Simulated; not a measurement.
Results of a calculation; reference values are marked as such.
Coulomb parameter of the 5f shell of the californium ion Cf2+ in the model configuration [Rn] 5f9 7s1, as a second difference U = [E(n + 0.5) + E(n - 0.5) - 2 E(n)] / (0.5)^2 with all orbitals relaxed. "Bare": the charge of the atom changes with n. "Screened": the 7s shell takes up the change at fixed total charge, which measures U(5f,5f) + U(7s,7s) - 2 U(5f,7s). Code: a radial shooting solver on a logarithmic mesh with Libxc functionals. Model: scalar-relativistic Kohn-Sham, PBEsol, spin-unpolarised, spherical densities, finite nucleus; Fermi nuclear charge, rms radius 5.84 fm (estimated from 0.836 A^(1/3) + 0.57 fm).

case,configuration,E - E(n) (eV)
start,[Rn] 5f9 7s1,0.000
bare +0.5,[Rn] 5f9.5 7s1,-10.370
bare -0.5,[Rn] 5f8.5 7s1,13.979
screened +0.5,[Rn] 5f9.5 7s0.5,-3.072
screened -0.5,[Rn] 5f8.5 7s1.5,4.138

U(bare) = 14.437 eV, U(screened by 7s) = 4.264 eV, against the Slater integral F0(5f,5f) = 21.952 eV with frozen orbitals.

Cost: 5 timed runs behind this took 0.27 to 0.28 s of wall time each (median 0.27 s), on one thread (processor not recorded).
